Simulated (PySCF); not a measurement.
A series of related molecules.

All values: PBE0/pcSseg-1 (PySCF) at GFN2-xTB geometries, gas phase, one conformer each.

**Question.** Rank by the lowest IAO charge on any atom, lowest value first.
A. `CSc1cnnn1C(C)C`
B. `c1ccc(-n2ccnn2)cc1`
C. `C1CC1n1nncc1`
D. `CC(C)N1N=NC=C1C=O`
E. `c1cn(C2CCCC2)nn1`

**Answer.** A (-0.500 e), D (-0.425 e), C (-0.292 e), E (-0.275 e), B (-0.176 e).

**Question.** Rank by LUMO energy, highest first.
A. `CC[C@@H](C)N1C=CN=N1`
B. `CC(C)n1nncc1Cl`
C. `c1cn(C2CC2)nn1`
D. `CC(C)n1nncc1C=O`
E. `CC1=CC(N2C=CN=N2)=CC=C1`
F. `CC(C)n1nncc1C#N`

**Answer.** A (0.14 eV), C (-0.01 eV), B (-0.17 eV), E (-1.22 eV), F (-1.59 eV), D (-2.15 eV).

**Question.** Rank by the highest IAO charge on any atom, lowest value first.
A. `CC[C@@H](C)n1ccnn1`
B. `CC(C)n1nncc1C#N`
C. `C#Cc1cnnn1C(C)C`
D. `CC(C)N1N=NC=C1C=O`

**Answer.** A (+0.171 e), B (+0.187 e), C (+0.209 e), D (+0.235 e).

All values together:

```csv
SMILES,formula,μ (D),HOMO (eV),LUMO (eV),lowest IAO charge (e),highest IAO charge (e),lowest Hirshfeld charge (e),highest Hirshfeld charge (e)
CSc1cnnn1C(C)C,C6H11N3S,4.18,-6.45,0.18,-0.500 (C),+0.176 (H),-0.146 (N),+0.060 (H)
CC(C)n1nncc1C#N,C6H8N4,2.31,-8.16,-1.59,-0.425 (C),+0.187 (H),-0.199 (N),+0.076 (C/H)
Cc1cccc(-n2ccnn2)c1,C9H9N3,4.16,-7.05,-1.22,-0.426 (C),+0.176 (H),-0.137 (N),+0.069 (H)
C#Cc1cnnn1C(C)C,C7H9N3,4.52,-7.24,-1.02,-0.427 (C),+0.209 (H),-0.143 (N),+0.099 (H)
CC(C)n1nncc1C=O,C6H9N3O,1.43,-8.01,-2.15,-0.425 (C),+0.235 (C),-0.214 (O),+0.118 (C)
CCCCn1ccnn1,C6H11N3,4.57,-7.52,0.03,-0.416 (C),+0.173 (H),-0.148 (N),+0.067 (H)
CC(C)n1nncc1Cl,C5H8ClN3,3.57,-7.46,-0.17,-0.425 (C),+0.179 (H),-0.139 (N),+0.066 (H)
c1cn(C2CC2)nn1,C5H7N3,4.51,-7.42,-0.01,-0.292 (C),+0.174 (H),-0.146 (N),+0.068 (H)
c1cn(C2CCCC2)nn1,C7H11N3,4.40,-7.42,0.09,-0.275 (C),+0.173 (H),-0.148 (N),+0.067 (H)
c1ccc(-n2ccnn2)cc1,C8H7N3,4.21,-7.15,-1.30,-0.176 (N),+0.184 (H),-0.135 (N),+0.069 (H)
CC[C@@H](C)n1ccnn1,C6H11N3,4.77,-7.49,0.14,-0.424 (C),+0.171 (H),-0.150 (N),+0.066 (H)
CCC(C)(C)n1ccnn1,C7H13N3,4.61,-7.40,0.18,-0.421 (C),+0.170 (H),-0.151 (N),+0.078 (C)
```

Conformers: `[CH3:1][S:2][c:3]1[cH:4][n:5][n:6][n:7]1[CH:8]([CH3:9])[CH3:10]` with C1–S2–C3–C4 0°, N6–N7–C8–C9 -61°; `[CH3:1][CH:2]([CH3:3])[n:4]1[n:5][n:6][cH:7][c:8]1[C:9]#[N:10]` with C1–C2–N4–N5 -61°; `[CH3:1][c:2]1[cH:3][cH:4][cH:5][c:6](-[n:7]2[cH:8][cH:9][n:10][n:11]2)[cH:12]1` with C5–C6–N7–C8 -12°; `[CH:1]#[C:2][c:3]1[cH:4][n:5][n:6][n:7]1[CH:8]([CH3:9])[CH3:10]` with N6–N7–C8–C9 -119°; `[CH3:1][CH:2]([CH3:3])[n:4]1[n:5][n:6][cH:7][c:8]1[CH:9]=[O:10]` with C1–C2–N4–N5 35°, C7–C8–C9–O10 177°; `[CH3:1][CH2:2][CH2:3][CH2:4][n:5]1[cH:6][cH:7][n:8][n:9]1` with C1–C2–C3–C4 179°, C2–C3–C4–N5 -66°, C3–C4–N5–C6 -78°; `[CH3:1][CH:2]([CH3:3])[n:4]1[n:5][n:6][cH:7][c:8]1[Cl:9]` with C1–C2–N4–N5 -61°; `[cH:1]1[cH:2][n:3]([CH:4]2[CH2:5][CH2:6]2)[n:7][n:8]1` with C2–N3–C4–C5 145°; `[cH:1]1[cH:2][n:3]([CH:4]2[CH2:5][CH2:6][CH2:7][CH2:8]2)[n:9][n:10]1` with C2–N3–C4–C5 -143°, N3–C4–C5–C6 -130°, C4–C5–C6–C7 33°, C5–C6–C7–C8 -43°, C6–C7–C8–C4 37°; `[cH:1]1[cH:2][cH:3][c:4](-[n:5]2[cH:6][cH:7][n:8][n:9]2)[cH:10][cH:11]1` with C3–C4–N5–C6 -178°; `[CH3:1][CH2:2][C@@H:3]([CH3:4])[n:5]1[cH:6][cH:7][n:8][n:9]1` with C1–C2–C3–C4 176°, C2–C3–N5–C6 -63°; `[CH3:1][CH2:2][C:3]([CH3:4])([CH3:5])[n:6]1[cH:7][cH:8][n:9][n:10]1` with C1–C2–C3–C4 176°, C2–C3–N6–C7 59°.

Time and hardware: 12 timed runs behind this (PBE0/pcSseg-1 NMR shielding; inputs of 15 to 23 atoms) took 26 s to 2.2 min of wall time each (median 61 s), on one thread of various Arm Neoverse processors (where recorded). Some hosts were shared with other jobs, which can slow a run.
